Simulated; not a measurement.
Several settings on one geometry of Mn diphenylporphyrin (C₃₂H₂₀MnN₄) (that of the charge 0 quartet, r2SCAN-D4/def2-SVP). The program on 2 threads of AMD EPYC 7R13 on a shared host and a share (18 GiB) of an NVIDIA H100 80GB HBM3; times are rough.

```xyz
57

C     6.7266   -3.8821    0.0010
C     6.1234   -3.5237   -1.2085
C     4.9114   -2.8272   -1.2091
C     4.2886   -2.4822    0.0008
C     4.9012   -2.8445    1.2108
C     6.1132   -3.5411    1.2103
C     2.9961   -1.7361    0.0005
C     3.0430   -0.3341   -0.0023
C     4.2501    0.4303   -0.0034
C     3.8855    1.7552   -0.0043
C     2.4581    1.7907   -0.0037
N     1.9403    0.5082   -0.0028
C     1.7045    2.9640   -0.0036
C     0.3238    3.0150   -0.0026
C    -0.4302    4.2428   -0.0021
C    -1.7486    3.8994   -0.0010
C    -1.8119    2.4588   -0.0012
N    -0.5286    1.9197   -0.0022
C    -2.9987    1.7361    0.0002
C    -4.2911    2.4822    0.0016
C    -4.9114    2.8287    1.2124
C    -6.1225    3.5266    1.2136
C    -6.7280    3.8841    0.0050
C    -6.1172    3.5415   -1.2051
C    -4.9059    2.8439   -1.2074
C    -3.0454    0.3341    0.0007
C    -4.2527   -0.4305    0.0012
C    -3.8880   -1.7555    0.0015
C    -2.4605   -1.7909    0.0007
N    -1.9429   -0.5082    0.0000
C    -1.7070   -2.9641    0.0014
C    -0.3263   -3.0151    0.0022
C     0.4276   -4.2430    0.0040
C     1.7460   -3.8996    0.0041
C     1.8095   -2.4590    0.0026
N     0.5260   -1.9198    0.0015
H     7.6752   -4.4272    0.0009
H     6.5984   -3.7875   -2.1582
H     4.4357   -2.5442   -2.1530
H     4.4177   -2.5751    2.1547
H     6.5802   -3.8188    2.1599
H     5.2519    0.0036   -0.0028
H     4.5265    2.6363   -0.0048
H     2.2466    3.9116   -0.0042
H     0.0156    5.2370   -0.0020
H    -2.6208    4.5514    0.0002
H    -4.4343    2.5460    2.1557
H    -6.5957    3.7915    2.1638
H    -7.6758    4.4303    0.0064
H    -6.5866    3.8178   -2.1539
H    -4.4245    2.5733   -2.1521
H    -5.2547   -0.0042    0.0013
H    -4.5292   -2.6363    0.0021
H    -2.2491   -3.9117    0.0021
H    -0.0184   -5.2371    0.0050
H     2.6181   -4.5516    0.0048
Mn   -0.0013   -0.0003   -0.0011
```

Totals from different functionals, basis sets or treatments of relativity can't be compared as stabilities.

The 6-31G sets use Cartesian d functions.

At r2SCAN-D4/def2-SVP a sextet lies 0.07 eV below the quartet of charge 0, at its own geometry.

The spins typed aren't always the lowest for that charge.

Q: Give the basis size and estimate the energy, ⟨S²⟩ and time of these runs.

| run | method | charge | state | further keys |
| --- | --- | --- | --- | --- |
| 1 | RKS r2SCAN50-D4/def2-SVP | 1 | singlet | fitting: {mean_field: def2-universal-jkfit}; scf: {omitted_lower_state_checks: [starts]}; forces asked |
| 2 | UKS B97M-V/6-31G* | 0 | quartet | fitting: {mean_field: def2-universal-jkfit}; final_grid: {core_spheres: 5, valence_spheres: 4, degree: 11}; scf: {omitted_lower_state_checks: [starts]}; forces asked |
| 3 | UKS PBEsol-D3(BJ)-ATM/def2-SVP | 0 | quartet | fitting: {mean_field: def2-universal-jkfit}; scf: {omitted_lower_state_checks: [starts]} |

A: 
| run | functions | energy (Eh) | ⟨S²⟩ | wall time |
| --- | --- | --- | --- | --- |
| 1 | 635 | -2598.8491 | – | 31 s |
| 2 | 616 | -2601.2917 | 4.21 | 43 s |
| 3 | 635 | -2591.3878 | 4.09 | 26 s |

This restricted singlet of an open-shell metal wasn't tested against broken symmetry or higher spin. At UKS B97M-V/6-31G*, UKS PBEsol-D3(BJ)-ATM/def2-SVP the charge 0 quartet is spin-contaminated (final ⟨S²⟩ up to 4.21, 3.75 for a pure state).
